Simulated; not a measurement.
**A relaxation, step by step**

CH9AsOSi, singlet, PBE0-D4/def2-TZVP. Settings:

```yaml
hamiltonian: {xc: pbe0, dispersion: d4}
relax: {f_tol: 0.005, max_steps: 200}
```

Start, a step off a saddle point along its unstable mode:

```xyz
13
angstrom
Si 0.3065 0.0178 1.3937
O 0.6432 -0.2723 -0.2339
C 0.4757 -1.5366 -0.8632
H 1.0071 1.1930 1.9816
H -1.1235 -0.0470 1.8166
H 0.9636 -1.1881 1.9055
H -0.0995 0.8219 -0.5592
As -1.0138 2.2147 -0.1217
H -0.5857 -1.7315 -1.0514
H 1.0070 -1.5128 -1.8173
H 0.8926 -2.3033 -0.2173
H -0.3174 2.7630 -1.3521
H -2.1558 1.5810 -0.8815
```

```csv
step,energy less the last (meV),largest force component (eV/Å)
1,1314.8,1.373
3,538.5,0.941
5,95.3,0.676
7 (rejected trial),59.5,0.902
9,15.1,0.147
11,12.6,0.120
13,10.5,0.033
15,9.2,0.061
17,7.9,0.042
19,7.3,0.101
21,5.3,0.035
23 (rejected trial),6.8,0.245
25,4.9,0.012
27,3.7,0.061
29,2.4,0.027
31,1.7,0.046
33,1.0,0.037
35,0.5,0.054
37,0.2,0.016
39,0.0,0.007
41,0.0,0.003
```

Step 31, positions (Å) and forces (eV/Å):

```csv
atom,x,y,z,Fx,Fy,Fz
Si1,0.593,-0.401,1.643,0.007,-0.004,0.003
O2,1.143,-0.627,0.111,-0.034,-0.033,-0.013
C3,0.525,-1.528,-0.781,-0.008,0.011,0.037
H4,1.444,0.652,2.246,-0.011,-0.017,-0.010
H5,-0.835,0.029,1.633,0.016,-0.003,0.003
H6,0.685,-1.663,2.432,-0.004,0.019,-0.011
H7,0.017,1.728,-0.906,-0.023,0.003,0.018
As8,-1.195,2.563,-0.519,-0.002,-0.031,-0.046
H9,-0.514,-1.239,-0.987,0.035,-0.007,0.010
H10,1.080,-1.512,-1.720,0.000,-0.002,-0.002
H11,0.533,-2.553,-0.389,0.000,0.038,-0.014
H12,-1.319,3.130,-1.927,-0.009,0.003,0.019
H13,-2.156,1.422,-0.835,0.033,0.024,0.006
```

Last step (41):

```xyz
13
angstrom
Si 0.6255 -0.4195 1.6848
O 1.1535 -0.6115 0.1412
C 0.4936 -1.4459 -0.7824
H 1.5651 0.5206 2.3363
H -0.7583 0.1352 1.7074
H 0.6067 -1.7240 2.4044
H 0.0474 1.7826 -0.8655
As -1.2597 2.5075 -0.5855
H -0.5272 -1.0977 -0.9789
H 1.0508 -1.4261 -1.7202
H 0.4481 -2.4819 -0.4267
H -1.3652 2.9979 -2.0229
H -2.0802 1.2628 -0.8923
```

The run took 82 s on 8 CPU threads of an Arm Neoverse V2 (shared host), with 0.63 GiB of host memory at its peak.
